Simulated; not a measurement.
Species: Cm II. Configuration: [Rn] 5f7 7p2 (not the ground configuration). Calculated with a radial shooting solver on a logarithmic mesh with Libxc functionals: scalar-relativistic Kohn-Sham, PBE, spin-polarised, spherical densities, finite nucleus; open shells are filled with parallel spins first (spin-orbit coupling, left out, can overturn this in heavy ions); Fermi nuclear charge, rms radius 5.8153 fm.

Unscreened Slater integrals over Kohn-Sham orbitals (cm^-1). They are taken over the spin-up orbitals.

\begin{tabular}{lr}
integral & value \\ \hline
F0(7p,7p) & 44811 \\
F2(7p,7p) & 25192 \\
F0(7p,5f) & 57094 \\
F2(7p,5f) & 9638.9 \\
G2(7p,5f) & 2429.4 \\
G4(7p,5f) & 2184.2 \\
F0(7p,6p) & 55738 \\
F2(7p,6p) & 13428 \\
G0(7p,6p) & 2267.2 \\
G2(7p,6p) & 3146.6 \\
F0(7p,6s) & 56696 \\
G1(7p,6s) & 4086.7 \\
F0(5f,5f) & 167200 \\
F2(5f,5f) & 82921 \\
F4(5f,5f) & 54021 \\
F6(5f,5f) & 39608 \\
F0(5f,6p) & 134620 \\
F2(5f,6p) & 60202 \\
G2(5f,6p) & 40027 \\
G4(5f,6p) & 29548 \\
F0(5f,6s) & 154590 \\
G3(5f,6s) & 49175 \\
F0(6p,6p) & 119820 \\
F2(6p,6p) & 65620 \\
F0(6p,6s) & 130920 \\
G1(6p,6s) & 81087 \\
F0(6s,6s) & 147470 \\
\end{tabular}

Derived for the open shells (J is the average intra-shell exchange parameter used in DFT+U). 5f: F4/F2 = 0.651, F6/F2 = 0.478, J = (286 F2 + 195 F4 + 250 F6)/6435 = 6861 cm^-1. 7p: J = F2/5 = 5038 cm^-1.

The calculation behind this took 0.36 s on one thread (processor not recorded).
